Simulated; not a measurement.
## Nudged elastic band run: C2H5BSTe

Input file:

```yaml
crystal:
  periodic: [false, false, false]
  atoms:
    - { symbol: Te, position_ang: [-1.956196, -1.398462, 0.56749] }
    - { symbol: C, position_ang: [0.209728, -1.350906, 0.096298] }
    - { symbol: B, position_ang: [0.375586, 0.045447, -0.529586] }
    - { symbol: C, position_ang: [0.522448, 1.555911, -0.284248] }
    - { symbol: S, position_ang: [0.489552, 0.907031, -2.06677] }
    - { symbol: H, position_ang: [-1.796097, -0.264978, 1.785873] }
    - { symbol: H, position_ang: [0.736158, -1.529333, 1.042127] }
    - { symbol: H, position_ang: [0.360674, -2.19709, -0.587472] }
    - { symbol: H, position_ang: [-0.340972, 2.181942, -0.02898] }
    - { symbol: H, position_ang: [1.482317, 1.999039, 0.008368] }
basis:
  gaussian: { orbitals: def2-SVP }
hamiltonian:
  xc: b3lyp
  dispersion: d4
neb:
  order_check: false
  images: 7
  f_tol: 0.05
  max_iterations: 51
  final_atoms:
    - { symbol: Te, position_ang: [-1.96658785, -1.24627494, 0.76649328] }
    - { symbol: C, position_ang: [0.10508924, -1.3291373, -0.01554244] }
    - { symbol: B, position_ang: [0.48704535, 0.15963601, -0.07373883] }
    - { symbol: C, position_ang: [0.40701567, 1.48535214, -0.84439821] }
    - { symbol: S, position_ang: [1.29310348, 1.44398418, 0.83564763] }
    - { symbol: H, position_ang: [-1.47832981, -0.5739672, 2.21575809] }
    - { symbol: H, position_ang: [0.68629772, -1.97439013, 0.65338309] }
    - { symbol: H, position_ang: [-0.01741029, -1.80590059, -0.99878942] }
    - { symbol: H, position_ang: [1.074399, 1.69927761, -1.6881538] }
    - { symbol: H, position_ang: [-0.50742451, 2.09002122, -0.84755939] }
  initial_path:
    images:
      - { positions_ang: [[-1.956196, -1.398462, 0.56749], [0.209728, -1.350906, 0.096298], [0.375586, 0.045447, -0.529586], [0.522448, 1.555911, -0.284248], [0.489552, 0.907031, -2.06677], [-1.796097, -0.264978, 1.785873], [0.736158, -1.529333, 1.042127], [0.360674, -2.19709, -0.587472], [-0.340972, 2.181942, -0.02898], [1.482317, 1.999039, 0.008368]] }
      - { positions_ang: [[-1.93396492, -1.52477066, 0.50309135], [0.19247936, -1.34049379, 0.14502661], [0.35634889, 0.04288356, -0.53141466], [0.5969348, 1.54789981, -0.33392911], [0.22777623, 1.05334252, -1.94261405], [-1.93367561, -0.30281135, 1.62596226], [0.67869811, -1.43395332, 1.11812316], [0.46583887, -2.16724924, -0.48708587], [-0.11975136, 2.1378719, 0.12075589], [1.55251363, 1.93588157, -0.21481558]] }
      - { positions_ang: [[-1.91173384, -1.65107931, 0.4386927], [0.17523073, -1.33008158, 0.19375522], [0.33711179, 0.04032012, -0.53324333], [0.6714216, 1.53988862, -0.38361023], [-0.03399954, 1.19965404, -1.81845811], [-2.07125423, -0.34064471, 1.46605153], [0.62123823, -1.33857363, 1.19411932], [0.57100373, -2.13740848, -0.38669973], [0.10146927, 2.0938018, 0.27049179], [1.62271026, 1.87272414, -0.43799916]] }
      - { positions_ang: [[-1.88950276, -1.77738797, 0.37429405], [0.15798209, -1.31966938, 0.24248383], [0.31787468, 0.03775668, -0.53507199], [0.74590839, 1.53187743, -0.43329134], [-0.29577532, 1.34596555, -1.69430216], [-2.20883284, -0.37847806, 1.30614079], [0.56377834, -1.24319395, 1.27011548], [0.6761686, -2.10756772, -0.2863136], [0.32268991, 2.0497317, 0.42022768], [1.6929069, 1.80956672, -0.66118274]] }
      - { positions_ang: [[-1.86727168, -1.90369663, 0.30989541], [0.14073346, -1.30925717, 0.29121244], [0.29863757, 0.03519324, -0.53690065], [0.82039519, 1.52386624, -0.48297246], [-0.55755109, 1.49227707, -1.57014622], [-2.34641145, -0.41631142, 1.14623005], [0.50631846, -1.14781427, 1.34611163], [0.78133346, -2.07772696, -0.18592746], [0.54391054, 2.0056616, 0.56996358], [1.76310353, 1.74640929, -0.88436632]] }
      - { positions_ang: [[-1.89210072, -1.73934121, 0.42404487], [0.1318224, -1.3142272, 0.21452372], [0.34573952, 0.06630393, -0.4211102], [0.71705031, 1.51423772, -0.5733289], [-0.09488744, 1.48020385, -0.96869775], [-2.12939104, -0.45572536, 1.41361206], [0.55131327, -1.35445823, 1.1729295], [0.58164752, -2.00977037, -0.38914295], [0.67653266, 1.9290656, 0.00543423], [1.19547152, 1.83231227, -0.87516458]] }
      - { positions_ang: [[-1.91692976, -1.57498578, 0.53819434], [0.12291135, -1.31919723, 0.137835], [0.39284146, 0.09741463, -0.30531974], [0.61370543, 1.50460919, -0.66368533], [0.3677762, 1.46813063, -0.36724929], [-1.91237063, -0.49513931, 1.68099407], [0.59630809, -1.5611022, 0.99974736], [0.38196158, -1.94181377, -0.59235844], [0.80915477, 1.8524696, -0.55909511], [0.62783951, 1.91821525, -0.86596285]] }
      - { positions_ang: [[-1.94175881, -1.41063036, 0.65234381], [0.1140003, -1.32416727, 0.06114628], [0.43994341, 0.12852532, -0.18952929], [0.51036055, 1.49498066, -0.75404177], [0.83043984, 1.4560574, 0.23419917], [-1.69535022, -0.53455325, 1.94837608], [0.6413029, -1.76774617, 0.82656523], [0.18227564, -1.87385718, -0.79557393], [0.94177688, 1.77587361, -1.12362446], [0.0602075, 2.00411824, -0.85676112]] }
      - { positions_ang: [[-1.96658785, -1.24627494, 0.76649328], [0.10508924, -1.3291373, -0.01554244], [0.48704535, 0.15963601, -0.07373883], [0.40701567, 1.48535214, -0.84439821], [1.29310348, 1.44398418, 0.83564763], [-1.47832981, -0.5739672, 2.21575809], [0.68629772, -1.97439013, 0.65338309], [-0.01741029, -1.80590059, -0.99878942], [1.074399, 1.69927761, -1.6881538], [-0.50742451, 2.09002122, -0.84755939]] }
```

Command:

```bash
$ dft run input.yaml --threads 2 --pin off --max-ram 3072MiB --backend cpu --events-out ev --progress --plain --runs-dir out
```

Output, in part (warnings, iteration lines, the closing report on the highest movable image, with atoms numbered from 0):

```
NEB end point (image 0): max|allowed force component| = 7.698e-3 eV/Å (the criterion of neb.relax_end_points is 1.000e-2)
NEB end point (image 8): max|allowed force component| = 7.172e-3 eV/Å (the criterion of neb.relax_end_points is 1.000e-2)
NEB iter   1: max|band force component| = 2.907e3 eV/Å  barrier→ = 722.3234 eV  barrier← = 722.3444 eV  Δτ_max = 0.2000 Å  (272 SCF iters)
NEB iter   2: max|band force component| = 7.130e2 eV/Å  barrier→ = 291.1288 eV  barrier← = 291.1499 eV  Δτ_max = 0.1985 Å  (236 SCF iters)
NEB iter   3: max|band force component| = 5.593e2 eV/Å  barrier→ = 202.4936 eV  barrier← = 202.5146 eV  Δτ_max = 0.1965 Å  (239 SCF iters)
NEB iter   4: max|band force component| = 3.804e2 eV/Å  barrier→ = 118.6150 eV  barrier← = 118.6361 eV  Δτ_max = 0.1943 Å  (245 SCF iters)
NEB iter   5: max|band force component| = 2.141e2 eV/Å  barrier→ = 55.9780 eV  barrier← = 55.9990 eV  Δτ_max = 0.1978 Å  (237 SCF iters)
NEB iter   6: max|band force component| = 1.025e2 eV/Å  barrier→ = 27.4262 eV  barrier← = 27.4472 eV  Δτ_max = 0.2000 Å  (234 SCF iters)
NEB iter   7: max|band force component| = 5.930e1 eV/Å  barrier→ = 18.7931 eV  barrier← = 18.8142 eV  Δτ_max = 0.2000 Å  (226 SCF iters)
NEB iter   8: max|band force component| = 3.722e1 eV/Å  barrier→ = 14.1061 eV  barrier← = 14.1272 eV  Δτ_max = 0.2000 Å  (223 SCF iters)
NEB iter   9: max|band force component| = 1.939e1 eV/Å  barrier→ = 8.9834 eV  barrier← = 9.0044 eV  Δτ_max = 0.2000 Å  (236 SCF iters)
NEB iter  10: max|band force component| = 1.129e1 eV/Å  barrier→ = 5.9277 eV  barrier← = 5.9488 eV  Δτ_max = 0.2000 Å  (232 SCF iters)
NEB iter  11: max|band force component| = 5.823e0 eV/Å  barrier→ = 3.5693 eV  barrier← = 3.5904 eV  Δτ_max = 0.1992 Å  (229 SCF iters)
NEB iter  12: max|band force component| = 4.575e0 eV/Å  barrier→ = 2.5779 eV  barrier← = 2.5990 eV  Δτ_max = 0.1950 Å  (224 SCF iters)
NEB iter  13: max|band force component| = 3.605e0 eV/Å  barrier→ = 1.3509 eV  barrier← = 1.3720 eV  Δτ_max = 0.1938 Å  (229 SCF iters)
NEB iter  14: max|band force component| = 2.533e0 eV/Å  barrier→ = 0.8523 eV  barrier← = 0.8734 eV  Δτ_max = 0.1007 Å  (225 SCF iters)
NEB iter  15: max|band force component| = 1.638e0 eV/Å  barrier→ = 0.3659 eV  barrier← = 0.3869 eV  Δτ_max = 0.1003 Å  (230 SCF iters)
NEB iter  16: max|band force component| = 1.522e0 eV/Å  barrier→ = 0.2587 eV  barrier← = 0.2798 eV  Δτ_max = 0.1004 Å  (221 SCF iters)
NEB iter  17: max|band force component| = 1.027e0 eV/Å  barrier→ = 0.1705 eV  barrier← = 0.1916 eV  Δτ_max = 0.1000 Å  (222 SCF iters)
NEB iter  18: max|band force component| = 3.004e-1 eV/Å  barrier→ = 0.1294 eV  barrier← = 0.1505 eV  CI = image 5  Δτ_max = 0.2000 Å  (226 SCF iters)
NEB iter  19: max|band force component| = 2.448e-1 eV/Å  barrier→ = 0.1294 eV  barrier← = 0.1505 eV  CI = image 5  Δτ_max = 0.2000 Å  (225 SCF iters)
NEB iter  20: max|band force component| = 7.055e-1 eV/Å  barrier→ = 0.2406 eV  barrier← = 0.2617 eV  CI = image 6  Δτ_max = 0.0992 Å  (227 SCF iters)
NEB iter  21: max|band force component| = 5.241e-1 eV/Å  barrier→ = 0.1514 eV  barrier← = 0.1725 eV  CI = image 6  Δτ_max = 0.1988 Å  (181 SCF iters)
NEB iter  22: max|band force component| = 1.836e-1 eV/Å  barrier→ = 0.1345 eV  barrier← = 0.1555 eV  CI = image 5  Δτ_max = 0.1977 Å  (220 SCF iters)
NEB iter  23: max|band force component| = 7.554e-1 eV/Å  barrier→ = 0.2010 eV  barrier← = 0.2221 eV  CI = image 3  Δτ_max = 0.1016 Å  (218 SCF iters)
NEB iter  24: max|band force component| = 6.756e-1 eV/Å  barrier→ = 0.1594 eV  barrier← = 0.1804 eV  CI = image 4  Δτ_max = 0.1011 Å  (227 SCF iters)
NEB iter  25: max|band force component| = 3.437e-1 eV/Å  barrier→ = 0.1465 eV  barrier← = 0.1676 eV  CI = image 4  Δτ_max = 0.0750 Å  (225 SCF iters)
NEB iter  26: max|band force component| = 8.489e-2 eV/Å  barrier→ = 0.1280 eV  barrier← = 0.1491 eV  CI = image 4  Δτ_max = 0.0571 Å  (215 SCF iters)
NEB iter  27: max|band force component| = 4.693e-2 eV/Å  barrier→ = 0.1268 eV  barrier← = 0.1479 eV  CI = image 4  Δτ_max = 0.0000 Å  (424 SCF iters)
Total energy: -20958.07111796 eV, -770.1949076942 hartree
Atom 0 at    -1.844395    -2.183458     0.322586 Å, force     0.002192    -0.003545    -0.002959 eV/Å
Atom 1 at     0.110907    -1.187235     0.365928 Å, force     0.003969     0.011294     0.018203 eV/Å
Atom 2 at     0.141129     0.260545    -0.182763 Å, force    -0.028655    -0.014438    -0.005332 eV/Å
Atom 3 at     0.997196     1.515833    -0.423344 Å, force    -0.019274     0.016489     0.004455 eV/Å
Atom 4 at    -0.847167     1.529194    -0.891400 Å, force     0.024393    -0.011483     0.002268 eV/Å
Atom 5 at    -2.680856    -0.753545     0.539675 Å, force     0.002230     0.002681     0.003392 eV/Å
Atom 6 at     0.498941    -1.209746     1.396816 Å, force    -0.003227    -0.005385    -0.003391 eV/Å
Atom 7 at     0.783960    -1.822618    -0.233874 Å, force     0.001568     0.007873    -0.011506 eV/Å
Atom 8 at     1.253280     2.200574     0.394778 Å, force     0.008826    -0.000628    -0.005999 eV/Å
Atom 9 at     1.670204     1.599057    -1.285302 Å, force     0.007978    -0.002857     0.000870 eV/Å
Dipole moment:     0.378880     0.023758     0.085108 e Å
```

The forces met the threshold. A vibrational analysis at the climbing image gives no mode beyond 40i cm⁻¹: the surface is too flat there to confirm a saddle point.

Final band (atoms are numbered from 1 in the order of the input):

```tsv
image	path coordinate (Å)	energy (eV)	dihedral Te1–C2–B3–S5 (°)
0	0.00	0.000	-99
1	0.96	0.038	-80
2	1.92	0.093	-57
3	2.89	0.119	-30
4	3.85	0.127	0
5	4.65	0.126	26
6	5.46	0.098	52
7	6.26	0.026	75
8	7.07	-0.021	95
```

Run time: 9 min on 2 threads of Intel(R) Xeon(R) Platinum 8488C (Sapphire Rapids) (shared host), peak memory 0.32 GiB.
